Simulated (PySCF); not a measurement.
Job file and geometry (Å, from GFN2-xTB) of an NMR shielding run on `C1C(CC#C)C[CH2][GeH2][CH2]1`, C8H14Ge, GIAO PBE0/pcSseg-1 NMR shielding, non-relativistic, gas phase (PySCF); density fitting, a coarse starting grid and PySCF grid level 2 are the driver's defaults:

```
$ OMP_NUM_THREADS=1 python probes_run.py task.json out

{"job": {"kind": "nmr", "xc": "PBE0", "basis": "pcSseg-1"}, "charge": 0, "multiplicity": 1}
C      3.753660     0.900963    -0.706787
C      2.944873     0.107673    -0.321225
C      1.943569    -0.818756     0.164538
C      0.562059    -0.151880     0.290393
C     -0.403369    -1.107925     0.998420
C     -1.682325    -0.422660     1.473796
Ge    -2.602138     0.389435    -0.072306
C     -1.113135     1.225308    -1.060738
C      0.069051     0.260415    -1.100418
H      4.473454     1.583286    -1.047890
H      1.878640    -1.670002    -0.520180
H      2.264994    -1.193523     1.141076
H      0.673606     0.751423     0.902716
H     -0.658931    -1.924695     0.316333
H      0.103020    -1.551516     1.862262
H     -2.311100    -1.142892     1.998548
H     -1.426761     0.359893     2.191282
H     -3.677163     1.365645     0.328759
H     -3.273122    -0.671609    -0.905521
H     -1.395269     1.501427    -2.077222
H     -0.813576     2.143731    -0.551903
H      0.898780     0.731675    -1.636294
H     -0.213570    -0.638432    -1.657557
```

Question: Write the output of this run.

Answer: 
```
coarse grid: 83464 points
cycle   1  E = -2389.2070297943  dE =  3.647e-01  |g| = 9.604e-01  |ddm| = 4.508e+00
cycle   2  E = -2389.1746959582  dE =  3.233e-02  |g| = 9.920e-01  |ddm| = 1.313e+00
cycle   3  E = -2389.3068218635  dE = -1.321e-01  |g| = 1.149e-01  |ddm| = 7.418e-01
cycle   4  E = -2389.3093563534  dE = -2.534e-03  |g| = 4.181e-02  |ddm| = 1.362e-01
cycle   5  E = -2389.3097640514  dE = -4.077e-04  |g| = 1.004e-02  |ddm| = 4.500e-02
cycle   6  E = -2389.3097796368  dE = -1.559e-05  |g| = 5.117e-03  |ddm| = 1.081e-02
cycle   7  E = -2389.3097857541  dE = -6.117e-06  |g| = 1.407e-03  |ddm| = 4.299e-03
final grid: 177912 points
cycle   8  E = -2389.3097743266  dE =  9.444e-07  |g| = 2.584e-03  |ddm| = 5.357e-03
cycle   9  E = -2389.3097687297  dE =  5.597e-06  |g| = 5.397e-03  |ddm| = 5.638e-03
cycle  10  E = -2389.3097759192  dE = -7.189e-06  |g| = 4.234e-04  |ddm| = 3.834e-03
cycle  11  E = -2389.3097759545  dE = -3.528e-08  |g| = 3.443e-05  |ddm| = 3.511e-04
cycle  12  E = -2389.3097759547  dE = -2.888e-10  |g| = 9.308e-06  |ddm| = 4.595e-05
converged SCF energy = -2389.3097759547

GIAO shielding tensors (ppm)
atom      isotropic    diamagn.    paramagn.     s11        s22        s33       span
  0 C      111.544     258.333    -146.789     37.530     42.386    254.715    217.184
  1 C       97.528     259.354    -161.826     -5.222      3.297    294.508    299.730
  2 C      157.036     248.910     -91.874    134.587    158.113    178.409     43.822
  3 C      140.835     249.343    -108.508    127.942    141.549    153.014     25.072
  4 C      148.569     247.469     -98.900    135.855    143.739    166.113     30.257
  5 C      173.105     248.168     -75.063    160.425    173.106    185.783     25.359
  6 Ge    1496.769    2753.856   -1257.087   1435.244   1493.711   1561.352    126.109
  7 C      173.550     247.956     -74.406    161.158    173.339    186.153     24.995
  8 C      151.459     248.569     -97.110    140.042    148.113    166.221     26.178
  9 H       30.325      34.582      -4.257     24.736     25.185     41.053     16.317
 10 H       29.834      28.599       1.235     25.197     29.854     34.452      9.256
 11 H       29.508      28.042       1.466     23.504     29.834     35.185     11.681
 12 H       30.591      34.293      -3.702     26.935     31.305     33.533      6.598
 13 H       30.458      32.162      -1.704     26.884     30.060     34.431      7.546
 14 H       29.801      31.497      -1.696     23.493     30.095     35.815     12.322
 15 H       30.480      28.817       1.663     24.675     27.841     38.925     14.250
 16 H       30.679      30.510       0.169     26.273     28.715     37.049     10.775
 17 H       27.841      28.398      -0.558     21.355     21.750     40.417     19.061
 18 H       27.938      29.018      -1.081     21.979     22.316     39.520     17.541
 19 H       30.426      29.546       0.880     24.559     28.039     38.681     14.123
 20 H       30.716      30.953      -0.237     26.048     29.072     37.027     10.979
 21 H       28.831      32.485      -3.654     22.122     29.111     35.258     13.136
 22 H       30.711      32.920      -2.209     26.906     30.366     34.861      7.955
```

Relativistic effects, spin–orbit coupling among them, are left out; they matter for Ge and for the light atoms bonded to it.

Size and cost of the density-fitted run: 247 basis functions, 66 s wall time on 1 thread of an Arm Neoverse V2, shared host; peak memory 1.1 GiB.
